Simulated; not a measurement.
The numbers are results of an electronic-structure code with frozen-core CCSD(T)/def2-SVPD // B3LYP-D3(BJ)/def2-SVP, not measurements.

Input:
```yaml
crystal:
  periodic: [false, false, false]
  atoms:
    - { symbol: Al, position_ang: [1.426798, -0.430277, 0.134087] }
    - { symbol: O, position_ang: [1.799025, 0.948119, -0.927802] }
    - { symbol: O, position_ang: [1.284603, -1.898675, -0.873489] }
    - { symbol: O, position_ang: [2.59789, -0.739741, 1.406375] }
    - { symbol: O, position_ang: [-0.172356, -0.017789, 0.79766] }
    - { symbol: Si, position_ang: [-1.621836, -0.444338, 0.152955] }
    - { symbol: O, position_ang: [-2.289418, 0.875496, -0.611361] }
    - { symbol: O, position_ang: [-1.439713, -1.762386, -0.824999] }
    - { symbol: O, position_ang: [-2.760432, -0.860327, 1.311973] }
    - { symbol: H, position_ang: [2.563426, 0.867451, -1.504996] }
    - { symbol: H, position_ang: [1.53301, -2.69628, -0.392284] }
    - { symbol: H, position_ang: [2.380776, -0.307954, 2.239038] }
    - { symbol: H, position_ang: [-1.625646, 1.59335, -0.727333] }
    - { symbol: H, position_ang: [-0.481204, -1.938618, -0.991949] }
    - { symbol: H, position_ang: [-3.360076, -0.115824, 1.436594] }
    - { symbol: O, position_ang: [-0.188183, 2.638422, -0.338569] }
    - { symbol: H, position_ang: [-0.23195, 2.104738, 0.474158] }
    - { symbol: H, position_ang: [0.576594, 2.178155, -0.767489] }
basis:
  gaussian: { orbitals: def2-SVPD }
correlation:
  method: ccsd_t
total_charge: -1
```

Output:

```
Functional definition: HF
2842 factors; integrals over basis functions are off by at most 1.1e-3 eV
mean field evaluation 1: about -30857.5072 eV, gradient 7.1e1 eV
mean field evaluation 2: about -30857.8518 eV, gradient 7.2e1 eV
mean field evaluation 4: about -30867.1037 eV, gradient 4.8e0 eV
mean field evaluation 8: about -30867.1880 eV, gradient 3.9e-1 eV
mean field evaluation 16: about -30857.5071 eV, gradient 7.1e1 eV
mean field -30867.18848740 eV, -1134.3482543800 hartree, gradient 3.2e-6 eV, S^2 0.000000; 0 other end points of the search recorded, 0 dependent functions left out
18 core orbitals not correlated
reference -30867.18848740 eV, -1134.3482543800 hartree; 32, 32 occupied and 246, 246 virtual orbitals, 2842 factors
second order -48.99844002 eV of doubles, -0.00000000 eV of singles
cycle   1  -48.45115022 eV  change    5.5e-1 eV  update   1.7e-1
cycle   2  -49.55826987 eV  change    -1.1e0 eV  update   4.6e-2
cycle   3  -49.85846997 eV  change   -3.0e-1 eV  update   2.5e-2
cycle   4  -49.83623347 eV  change    2.2e-2 eV  update   4.9e-3
cycle   5  -49.82917085 eV  change    7.1e-3 eV  update   2.2e-3
cycle   6  -49.83096218 eV  change   -1.8e-3 eV  update   6.5e-4
cycle   7  -49.83093293 eV  change    2.9e-5 eV  update   2.3e-4
cycle   8  -49.83065221 eV  change    2.8e-4 eV  update   8.0e-5
cycle   9  -49.83059300 eV  change    5.9e-5 eV  update   2.8e-5
perturbative correction -1.43235237 eV, -0.0526379787 hartree
Total energy: -30918.45143277 eV, -1136.2321328751 hartree
```

Cost: around 30 core-minutes (rough).
